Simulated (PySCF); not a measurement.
Isomers of C4H11ClSi2, one conformer each. Theory: core-valence-separated Tamm–Dancoff BHandHLYP/aug-pcX-1 (pcseg-1 on H, def2-SVPD on Si, def2-SVPD on Cl) in PySCF, non-relativistic, gas phase, PBE0-D3(BJ)/def2-SVP geometry. Absolute energies from this functional tend to lie a few eV below measured edges; no shift was applied.

P. `C[Si@H]1C[Si@@H](CCl)C1`
Q. `C([SiH2][SiH2]CCl)C=C`

Main lines, eV (oscillator strength):
1. C K: 284.4 (0.062), 285.0 (0.011), 285.3 (0.011), 285.4 (0.014), 285.6 (0.031)
2. C K: 282.6 (0.054), 282.8 (0.066), 284.4 (0.062), 285.3 (0.007), 285.6 (0.009)
Listed: the first five lines at most of each edge with a tenth or more of its strongest line's intensity; roots within 0.03 eV on the same or equivalent atoms are summed. Only the lowest roots were sought, and the top ones are left out.

Q: Which spectrum belongs to which isomer?

A: 1 = P, 2 = Q.
- P: first C line listed at 284.4 eV, hole on the sp3 C–Cl carbon.
- Q: first C line listed at 282.6 eV, hole on the terminal =CH2 carbon (1s→π*).

Q: What are the ground-state energies of the isomers at BHandHLYP/aug-pcX-1 (pcseg-1 on H, def2-SVPD on Si, def2-SVPD on Cl), relative to the lowest?

A: P 0.0, Q 117.6 kJ/mol (electronic energies on these geometries, no dispersion or zero-point terms).

Time and hardware: of two timed runs behind this (inputs of 18 atoms), the shorter took 30 s of wall time and the longer 54 s, on one thread (processor not recorded).
